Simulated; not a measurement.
RuCp(cyclohexadienyl) (C11H12Ru), relaxed as a singlet with RKS PBE-D4/def2-SVP, starting from the GFN2-xTB geometry. Force threshold 0.03 eV/Å.

In the def2 sets Ru takes a core potential; there is no spin–orbit coupling. The relaxation made no stability test and no search for a lower SCF solution.

Start:

```xyz
24

Ru    0.0313    0.0911    0.2417
C     0.4539    0.8354    2.3264
C    -0.2609   -0.3888    2.3958
C    -1.5448   -0.1866    1.8021
C    -1.6048    1.1511    1.3432
C    -0.3618    1.7809    1.6548
H     1.4048    1.0407    2.7973
H     0.0358   -1.2644    2.9591
H    -2.3702   -0.8860    1.8319
H    -2.4836    1.6507    0.9560
H    -0.1535    2.8378    1.5504
C    -0.4990   -0.9030   -2.3264
C    -0.0490   -1.6404   -1.0821
C     1.2921   -1.4332   -0.6774
C     1.8898   -0.1748   -0.9585
C     1.0767    0.8489   -1.5161
C    -0.2531    0.5229   -1.8771
H    -1.5577   -1.0742   -2.5202
H     0.0706   -1.1806   -3.2280
H    -0.5045   -2.6058   -0.8722
H     1.8546   -2.1931   -0.1381
H     2.9349    0.0089   -0.7269
H     1.4728    1.8567   -1.6268
H    -0.8744    1.3057   -2.3089
```

Q: Estimate the energy that the relaxation releases and the steps that it takes.

A: 0.31 eV, in 6 steps; 32 s on 2 threads of AMD EPYC 7R13 on a shared host and a share (18 GiB) of an NVIDIA H100 80GB HBM3. No frequencies were taken in this run, so the end may be a saddle point.

Q: Does the start keep its bonding?

A: By distances, no bond broke or formed. The bond that changes most is Ru1–C2, from 2.25 to 2.20 Å (atoms count from 1).

Q: Predict the relaxed structure.

A: 
```xyz
24

Ru    0.076    0.100    0.251
C     0.478    0.825    2.289
C    -0.245   -0.421    2.358
C    -1.532   -0.223    1.730
C    -1.596    1.131    1.269
C    -0.355    1.784    1.609
H     1.471    1.018    2.714
H     0.098   -1.345    2.839
H    -2.322   -0.976    1.625
H    -2.442    1.591    0.744
H    -0.107    2.835    1.412
C    -0.564   -0.889   -2.276
C    -0.043   -1.640   -1.062
C     1.309   -1.432   -0.638
C     1.912   -0.150   -0.892
C     1.096    0.875   -1.487
C    -0.245    0.538   -1.865
H    -1.661   -1.018   -2.349
H    -0.125   -1.209   -3.256
H    -0.543   -2.567   -0.739
H     1.847   -2.171   -0.024
H     2.928    0.075   -0.536
H     1.469    1.910   -1.527
H    -0.906    1.359   -2.187
```
Bond lengths: 11 × C–C 1.43 to 1.52 Å; 10 × C–Ru 2.16 to 2.21 Å; 12 × C–H 1.10 to 1.12 Å.
